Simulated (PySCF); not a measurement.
# A survey of ¹⁷O NMR shifts

- shielding tensors at PBE0/pcSseg-1 (GIAO)
- structure optimised with GFN2-xTB
- run in PySCF
- gas phase, no relativistic terms, averaged over atoms made equivalent by symmetry, fast rotation or ring inversion, single conformer

Shieldings were converted by a linear fit to measured shifts: ¹⁷O: δ = 266.70 − 0.911σ (rms 10.7 ppm, 155 shifts, 12.2 ppm with the 3 outliers that the fit left out vs liquid water, solution or neat liquid). A few per cent of atoms miss by over 2 rms, more outside the fitted compound classes.

Problem. Give the ¹⁷O shifts of `COCCO`, `C/C(=C\COC=O)CO`, `CC[C@@H]1O[C@@H](OC)C1=O`, `CC(=O)O[C@@H]1CC[C@H]1O`.

Solution. 
| compound | environment | δ (ppm) |
| --- | --- | --- |
| [CH3:1][O:2][CH2:3][CH2:4][OH:5] | O5: alcohol oxygen | -13.7 |
| [CH3:1][O:2][CH2:3][CH2:4][OH:5] | O2: ether oxygen | -22.5 |
| [CH3:1]/[C:2](=[CH:3]\[CH2:4][O:5][CH:6]=[O:7])[CH2:8][OH:9] | O7: ester carbonyl oxygen | 356.4 |
| [CH3:1]/[C:2](=[CH:3]\[CH2:4][O:5][CH:6]=[O:7])[CH2:8][OH:9] | O5: ester alkoxy oxygen | 167.6 |
| [CH3:1]/[C:2](=[CH:3]\[CH2:4][O:5][CH:6]=[O:7])[CH2:8][OH:9] | O9: alcohol oxygen | -4.9 |
| [CH3:1][CH2:2][C@@H:3]1[O:4][C@@H:5]([O:6][CH3:7])[C:8]1=[O:9] | O9: ketone oxygen | 551.0 |
| [CH3:1][CH2:2][C@@H:3]1[O:4][C@@H:5]([O:6][CH3:7])[C:8]1=[O:9] | O4: ether oxygen | 46.2 |
| [CH3:1][CH2:2][C@@H:3]1[O:4][C@@H:5]([O:6][CH3:7])[C:8]1=[O:9] | O6: ether oxygen | 29.8 |
| [CH3:1][C:2](=[O:3])[O:4][C@@H:5]1[CH2:6][CH2:7][C@H:8]1[OH:9] | O3: ester carbonyl oxygen | 355.4 |
| [CH3:1][C:2](=[O:3])[O:4][C@@H:5]1[CH2:6][CH2:7][C@H:8]1[OH:9] | O4: ester alkoxy oxygen | 192.4 |
| [CH3:1][C:2](=[O:3])[O:4][C@@H:5]1[CH2:6][CH2:7][C@H:8]1[OH:9] | O9: alcohol oxygen | 22.4 |

Problem. Match the shifts 802.0, 251.3, 105.4 ppm to `N#C[C@H](C[SiH3])c1ncco1`, `C=C[Si@H](C=O)/N=C(/C)C#N`, `FC(F)(F)Oc1ccc(S)s1`.

Solution. 802.0: C=C[Si@H](C=O)/N=C(/C)C#N (carbonyl oxygen); 251.3: N#C[C@H](C[SiH3])c1ncco1 (aromatic ring oxygen); 105.4: FC(F)(F)Oc1ccc(S)s1 (ether oxygen).

Time and hardware: 7 timed runs behind this (PBE0/pcSseg-1 NMR shielding; inputs of 13 to 19 atoms) needed 7.8 to 62 s of wall time each (median 40 s), on one thread of AMD EPYC 9B45 or Intel Xeon 6975P-C (where recorded). Some hosts were shared with other jobs.
